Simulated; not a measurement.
Reaction (formal exchange of groups at a B–N bond): `CB(C)N[SiH3]` + `[ZnH2]` → `C[B](C)[ZnH]` + `N[SiH3]`

Isolated molecules relaxed with PBE0-D4/def2-TZVP; ΔE leaves out vibrations. CCSD(T)/CBS adds triple-zeta CCSD(T) − MP2 to the extrapolated MP2 energy (def2 sets, frozen cores). This one scheme is used for every species. DFT in def2-TZVPP. B3LYP here is the variant with VWN-RPA as its local correlation; programs differ in this. Scalar relativity is left out up to krypton. One conformer a species, not always the lowest.

`CB(C)N[SiH3]`:

```xyz
15

C    -0.738    1.442   -1.391
B    -0.094    0.464   -0.336
C     1.201    0.897    0.454
N    -0.682   -0.799   -0.092
Si   -0.136   -2.028    1.011
H    -0.875    2.444   -0.971
H    -1.700    1.108   -1.788
H    -0.057    1.571   -2.241
H     1.940    1.348   -0.215
H     1.700    0.099    1.011
H     0.938    1.678    1.177
H    -1.521   -1.015   -0.612
H    -1.097   -3.157    0.918
H     1.223   -2.518    0.664
H    -0.103   -1.534    2.413
```

`[ZnH2]`:

Z-matrix (Å, degrees):
```
Zn
H 1 1.544
H 1 1.544 2 180.0
```

`C[B](C)[ZnH]`:

Cartesian coordinates in Å:
```
C -1.390 0.530 -0.125
B 0.080 0.064 0.150
C 0.539 -1.341 -0.369
Zn 1.462 1.371 1.043
H -1.808 1.218 0.615
H -1.332 1.119 -1.056
H -2.102 -0.282 -0.311
H 1.027 -1.146 -1.338
H -0.274 -2.048 -0.562
H 1.308 -1.829 0.235
H 2.490 2.343 1.717
```

`N[SiH3]`:

Cartesian coordinates in Å:
```
N -0.341 1.008 0.069
Si 0.115 -0.642 -0.098
H 0.145 1.715 -0.459
H -0.608 1.362 0.974
H 0.184 -0.951 -1.549
H 1.431 -1.020 0.501
H -0.926 -1.472 0.562
```

| level | ΔE (eV) |
| --- | --- |
| B3LYP-D4 | 1.70 |
| r2SCANh-D4 | 1.70 |
| revPBE | 1.48 |
| r2SCAN | 1.67 |
| HF/def2-SVP | 1.83 |
| CCSD/def2-SVP | 1.80 |
| CCSD/def2-TZVPP | 1.72 |
| HF/def2-QZVPP | 1.77 |

(1) What does CCSD(T)/CBS give? (An estimate is asked.)

(2) What do rigid-rotor, harmonic-oscillator terms from PBE0-D4/def2-TZVP frequencies (298.15 K, 1 bar) make of the CCSD(T)/CBS value? (Best estimate.)

Largest T1 diagnostic among the species: 0.016.

Results:

(1) The calculation gave: +1.67 eV. The listed levels differ from it by 0.03, 0.03, -0.19, 0.00, 0.16, 0.13, 0.05, 0.10 eV.

(2) The calculation gave: ΔZPE = +0.02 eV, ΔH = +1.70 eV, ΔS = 50 J/(mol·K), ΔG = +1.54 eV. Modes under 50 cm⁻¹ make the entropy rough.

In def2-TZVPP, CCSD(T) changes the Hartree–Fock value by −0.05 eV (the triples alone add +0.00 eV) and MP2 by −0.03 eV. The D4 term adds +0.09 eV with B3LYP and +0.05 eV with PBE0; it sums over pairs of atoms, weighted by their polarisabilities, and B3LYP, whose exchange is more repulsive, gets the larger term.

Wall times of runs on species here (3 to 15 atoms): PBE0-D4/def2-TZVPP single point (4 runs), 0.6 to 3.9 s each on 2 to 4 threads; B3LYP-D4/def2-TZVPP single point (4 runs), 0.85 to 9 s each on 2 to 4 threads; CCSD(T)/def2-SVP single point (2 runs), 0.3 to 8.5 s each on 4 threads; MP2/def2-QZVPP single point, 42 s on 4 threads; CCSD(T)/def2-QZVPP single point, 49 s on 4 threads; CCSD(T)/def2-TZVPP single point (2 runs), 3.6 s to 10 min each on 4 threads. The processor was Arm Neoverse V2 (where recorded). Some hosts were shared, and the program was a development build.
